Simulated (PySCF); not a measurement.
# Steps of a relaxation of Ra(mal)2

Ra(mal)2 (singlet). PySCF 2.14.0, RKS r2SCAN, Ra CRENBL with ECP78, O def2-SVP, C def2-SVP, H def2-SVP; non-relativistic Hamiltonian with scalar-relativistic core potentials where named; density fitting; no spin-orbit coupling. Origin of the start: template. Columns: position (Å) and force (eV/Å). Energies are counted from the last step; some of the 10 steps are shown. Forces carry noise of the integration grid, about 0.01 to 0.03 eV/Å.

Run from Python with OMP_NUM_THREADS=4. Where DIIS fails, smearing, a level shift and second-order steps follow.
It took 96 s on 4 threads of Arm Neoverse V2, with other jobs on the host, from the converged density of the start.

```xyz
17
step 0  E = 0.537 eV
Ra    0.0000    0.0000    0.0000     0.00    0.00    0.00
O     0.9899    0.9899    2.4595     0.04    0.04   -0.09
O    -0.9899   -0.9899    2.4595    -0.04   -0.04   -0.09
C     0.8768    0.8768    3.7195    -0.15   -0.15   -1.32
C    -0.8768   -0.8768    3.7195     0.15    0.15   -1.32
C     0.0000    0.0000    4.3795     0.00    0.00    0.15
H     1.5344    1.5344    4.3195     0.04    0.04    0.38
H    -1.5344   -1.5344    4.3195    -0.04   -0.04    0.38
H     0.0000    0.0000    5.4595     0.00    0.00    0.53
O     0.9899   -0.9899   -2.4595     0.04   -0.04    0.09
O    -0.9899    0.9899   -2.4595    -0.04    0.04    0.09
C     0.8768   -0.8768   -3.7195    -0.15    0.15    1.32
C    -0.8768    0.8768   -3.7195     0.15   -0.15    1.32
C     0.0000    0.0000   -4.3795     0.00    0.00   -0.15
H     1.5344   -1.5344   -4.3195     0.04   -0.04   -0.38
H    -1.5344    1.5344   -4.3195    -0.04    0.04   -0.38
H     0.0000    0.0000   -5.4595     0.00    0.00   -0.53
```

```xyz
17
step 3  E = 0.082 eV
Ra    0.0000    0.0000    0.0000     0.00    0.00    0.00
O     1.0182    1.0182    2.2898     0.04    0.04   -0.20
O    -1.0182   -1.0182    2.2898    -0.04   -0.04   -0.20
C     0.8771    0.8771    3.5316     0.05    0.05    0.45
C    -0.8771   -0.8771    3.5316    -0.05   -0.05    0.45
C     0.0000    0.0000    4.2053     0.00    0.00   -0.22
H     1.5099    1.5099    4.2115    -0.04   -0.04   -0.21
H    -1.5099   -1.5099    4.2115     0.04    0.04   -0.21
H     0.0000    0.0000    5.3047     0.00    0.00   -0.23
O     1.0182   -1.0182   -2.2898     0.04   -0.04    0.20
O    -1.0182    1.0182   -2.2898    -0.04    0.04    0.20
C     0.8771   -0.8771   -3.5316     0.05   -0.05   -0.45
C    -0.8771    0.8771   -3.5316    -0.05    0.05   -0.45
C     0.0000    0.0000   -4.2053     0.00    0.00    0.22
H     1.5099   -1.5099   -4.2115    -0.04    0.04    0.21
H    -1.5099    1.5099   -4.2115     0.04   -0.04    0.21
H     0.0000    0.0000   -5.3047     0.00    0.00    0.23
```

```xyz
17
step 6  E = 0.002 eV
Ra    0.0000    0.0000    0.0000     0.00    0.00    0.00
O     1.0391    1.0391    2.2260     0.02    0.02    0.03
O    -1.0391   -1.0391    2.2260    -0.02   -0.02    0.03
C     0.8841    0.8841    3.4677     0.00    0.00   -0.04
C    -0.8841   -0.8841    3.4677     0.00    0.00   -0.04
C     0.0000    0.0000    4.1181     0.00    0.00    0.00
H     1.5142    1.5142    4.1400     0.00    0.00    0.01
H    -1.5142   -1.5142    4.1400     0.00    0.00    0.01
H     0.0000    0.0000    5.2113     0.00    0.00    0.01
O     1.0391   -1.0391   -2.2260     0.02   -0.02   -0.03
O    -1.0391    1.0391   -2.2260    -0.02    0.02   -0.03
C     0.8841   -0.8841   -3.4677     0.00    0.00    0.04
C    -0.8841    0.8841   -3.4677     0.00    0.00    0.04
C     0.0000    0.0000   -4.1181     0.00    0.00    0.00
H     1.5142   -1.5142   -4.1400     0.00    0.00   -0.01
H    -1.5142    1.5142   -4.1400     0.00    0.00   -0.01
H     0.0000    0.0000   -5.2113     0.00    0.00   -0.01
```

Q: Where does the relaxation end?

A: It converges at step 9 in D2d:
```xyz
17
step 9  E = 0
Ra    0.0000    0.0000    0.0000
O     1.0454    1.0454    2.2256
O    -1.0454   -1.0454    2.2256
C     0.8855    0.8855    3.4657
C    -0.8855   -0.8855    3.4657
C     0.0000    0.0000    4.1128
H     1.5126    1.5126    4.1440
H    -1.5126   -1.5126    4.1440
H     0.0000    0.0000    5.2065
O     1.0454   -1.0454   -2.2256
O    -1.0454    1.0454   -2.2256
C     0.8855   -0.8855   -3.4657
C    -0.8855    0.8855   -3.4657
C     0.0000    0.0000   -4.1128
H     1.5126   -1.5126   -4.1440
H    -1.5126    1.5126   -4.1440
H     0.0000    0.0000   -5.2065
```

Q: How did the contacts change?

A: 
```csv
contact,start (Å),end (Å)
Ra1–O2 (mal),2.830,2.672
Ra1–O10 (mal),2.830,2.672
```


No frequency check is given that shows the relaxed geometry to be a minimum.
